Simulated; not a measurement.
Harmonic frequencies (cm⁻¹) at PBE0-D4/def2-TZVP from the program: 136, 137, 176, 758, 906, 910, 1071, 1123, 1136, 1409, 1442, 1488, 1617, 2480, 2560, 2972, 3046, 3080.

Problem. Which molecule is it?
A. `[SiH3]O[B]Cl`•
B. `B[N]C`•
C. `C=C[SiH]O`•
D. `N[Si]([SiH3])Cl`•

Solution. B.

Wall-clock times of runs on species here: PBE0-D4/def2-TZVP vibrational analysis (4 runs), 54 s to 2.2 min each. They ran on 2 to 4 threads of Arm Neoverse V2 or Intel Xeon 6975P-C (where recorded). Some shared hosts; development build.
